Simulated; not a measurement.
Computed with an electronic-structure code on PBE0-D4/def2-TZVP structures; ΔE is electronic, products minus reactants. CCSD(T)/CBS is the MP2 limit (def2-TZVPP, def2-QZVPP) plus CCSD(T) − MP2 in def2-TZVPP, frozen cores. DFT in def2-TZVPP. B3LYP here is the variant with VWN-RPA as its local correlation; programs differ in this. One conformer a species, not always the lowest.

`CO[SiH](O)O[SiH3]` + `C[NH][AlH][SH]` → `CO[SiH](O)S` + `C[NH][AlH][O][SiH3]`  (redistribution)

`CO[SiH](O)O[SiH3]`:

```xyz
14

C     0.376   -0.313   -2.326
O     0.929    0.317   -1.192
Si    0.920   -0.325    0.307
O     1.749    0.703    1.264
O    -0.579   -0.482    0.907
Si   -1.728    0.311    1.768
H    -0.718   -0.284   -2.297
H     0.716    0.220   -3.215
H     0.695   -1.359   -2.405
H     1.507   -1.680    0.276
H     2.392    1.272    0.840
H    -3.032   -0.337    1.483
H    -1.436    0.217    3.220
H    -1.791    1.741    1.370
```

`C[NH][AlH][SH]`:

```xyz
10

C    -1.324    0.370   -0.214
N    -0.239   -0.470   -0.668
Al    1.416   -0.654   -0.081
S     2.149    0.497    1.630
H    -2.188   -0.212    0.126
H    -1.670    1.060   -0.993
H    -0.999    0.982    0.630
H    -0.511   -1.038   -1.458
H     2.385   -1.667   -0.803
H     0.982    1.132    1.831
```

`CO[SiH](O)S`:

Z-matrix (Å, degrees):
```
C
O 1 1.411
H 1 1.091 2 108.1
H 1 1.095 2 111.4 3 119.2
H 1 1.095 2 111.1 3 -119.4
Si 2 1.636 1 124.1 3 178.7
S 6 2.124 2 113.6 1 -59.7
O 6 1.632 2 105.5 1 179.8
H 6 1.482 2 110.4 1 57.2
H 7 1.345 6 93.6 2 -64.3
H 8 0.960 6 115.7 2 -22.2
```

`C[NH][AlH][O][SiH3]`:

Cartesian coordinates in Å:
```
C 0.128 1.218 -1.659
N 0.920 1.483 -0.477
Al 0.973 0.587 1.039
O -0.005 -0.776 1.205
Si -1.037 -2.018 1.083
H -0.486 0.328 -1.504
H 0.749 1.032 -2.544
H -0.554 2.043 -1.898
H 1.502 2.300 -0.584
H 1.914 1.049 2.212
H -1.675 -2.040 -0.264
H -0.320 -3.306 1.284
H -2.109 -1.900 2.108
```

Question: Is it downhill or uphill in electronic energy at CCSD(T)/CBS, and by how much? (Best estimate.)

Answer: the program gave: Uphill: ΔE = +23.7 kJ/mol.

Question: What do these levels give: PBE-D4, B3LYP-D4, ωB97X-V, ωB97M-V, B2PLYP, PBE, r2SCAN, MP2/def2-TZVPP, SCS-MP2/def2-TZVPP, CCSD(T)/def2-TZVPP, MP2/def2-QZVPP, MP2/CBS(def2)? (Estimate.)

Answer: Computed: PBE-D4 18.2, B3LYP-D4 21.1, ωB97X-V 21.5, ωB97M-V 21.9, B2PLYP 21.5, PBE 18.1, r2SCAN 21.5, MP2/def2-TZVPP 21.6, SCS-MP2/def2-TZVPP 22.1, CCSD(T)/def2-TZVPP 24.2, MP2/def2-QZVPP 21.4, MP2/CBS(def2) 21.1 kJ/mol.

Largest T1 diagnostic among the species: 0.011.

From PBE to PBE0 (25 % exact exchange), in def2-TZVPP and without D4, ΔE moves by +3.4 kJ/mol. In def2-TZVPP, CCSD(T) changes the Hartree–Fock value by −6.8 kJ/mol (the triples alone add −0.8 kJ/mol) and MP2 changes it by −9.4 kJ/mol.

Wall-clock times of runs on species here (10 to 14 atoms): PBE-D4/def2-TZVPP single point (4 runs), 2.8 to 6.5 s each on 2 to 4 threads, plus one NVIDIA H100 GPU for one of the runs; B3LYP-D4/def2-TZVPP single point (4 runs), 3.7 to 12 s each on 2 to 4 threads, plus one NVIDIA H100 GPU for one of the runs; wB97M-V/def2-TZVPP single point (4 runs), 7 to 29 s each on 2 to 4 threads, plus one NVIDIA H100 GPU for one of the runs; B97M-V/def2-TZVPP single point, 25 s on 2 threads; PBE0-D4/def2-TZVP relaxation (4 runs), 53 s to 2.2 min each on 2 to 4 threads, plus one NVIDIA H100 GPU for one of the runs; PBE0-D4/def2-TZVP vibrational analysis, 5.3 min on 2 threads. They ran on various AMD EPYC and Arm Neoverse processors. The hosts and some GPUs were shared, and the program was a development build.
